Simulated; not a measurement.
Results of a calculation; reference values are marked as such.
Task: The dubnium ion Db8+ is in [Hg] 5f(5/2: 6, 7/2: 6) 6p(1/2: 2, 3/2: 3). Level of theory: Dirac Kohn-Sham, relativistic LDA (MacDonald-Vosko exchange, VWN5 correlation), spin-unpolarised, spherical densities, finite nucleus; Fermi nuclear charge, rms radius of each element as measured or else 0.836 A^(1/3) + 0.57 fm (a radial shooting solver on a logarithmic mesh with Libxc functionals). Sub-shells are occupied by j as written (lower j first in brackets). One electron is removed from 5f5/2, 6p1/2, 6p3/2, 5f7/2 in turn, with full relaxation. Which removal costs least, and what does each cost?

Result: 6p3/2 142.66 eV; 5f7/2 146.47 eV; 5f5/2 150.33 eV; 6p1/2 171.32 eV. The 6p3/2 electron leaves first.

Cost: 5 timed runs behind this took 0.24 to 0.25 s of wall time each (median 0.24 s), on one thread (processor not recorded).
